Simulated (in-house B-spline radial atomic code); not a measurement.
Successive ionisation energies of plutonium; each step leads to the configuration of the next row (after the last: [Kr] 4d10 4f14 5s2 5p1/2(2) 5p3/2(3)). Dirac energy differences include first-order Breit, QED and recoil terms. NIST's values go from ground level to ground level; the uncertainty of those that are theory runs from under 0.1 % in few-electron ions to several per cent in heavy many-electron ones. Computed with a B-spline radial code for spherical atoms: Dirac-Hartree-Fock, jj configuration that fills j = l - 1/2 first, finite nuclei.

A number in brackets counts the electrons of a j subshell.

| ion | configuration | ionisation energy (eV) | tabulated value (eV) | computed minus tabulated (eV) | highest orbital | largest mean radius (bohr) |
| --- | --- | --- | --- | --- | --- | --- |
| Pu22+ | [Xe] 4f14 5d3/2(4) | 574.8 | 575 | -0.2 | 5d3/2 | 0.73966 |
| Pu23+ | [Xe] 4f14 5d3/2(3) | ? | ? | ? | ? | ? |
| Pu24+ | [Xe] 4f14 5d3/2(2) | 636.4 | 637 | -0.6 | 5d3/2 | 0.72589 |
| Pu25+ | [Xe] 4f14 5d3/2(1) | ? | ? | ? | ? | ? |
| Pu26+ | [Xe] 4f14 | 807.9 | 820 | -12.1 | 5p3/2 | 0.67924 |

Question: Fill in the row of Pu23+.

Answer: ionisation energy (eV): 605.4; tabulated value (eV): 605; computed minus tabulated (eV): 0.4; highest orbital: 5d3/2; largest mean radius (bohr): 0.73246.

Question: Fill in the row of Pu25+.

Answer: ionisation energy (eV): 667.8; tabulated value (eV): 668; computed minus tabulated (eV): -0.2; highest orbital: 5d3/2; largest mean radius (bohr): 0.7195.

Timing: 6 timed runs behind this needed 0.77 to 1.2 s of wall time each (median 0.99 s), on one thread (processor not recorded).
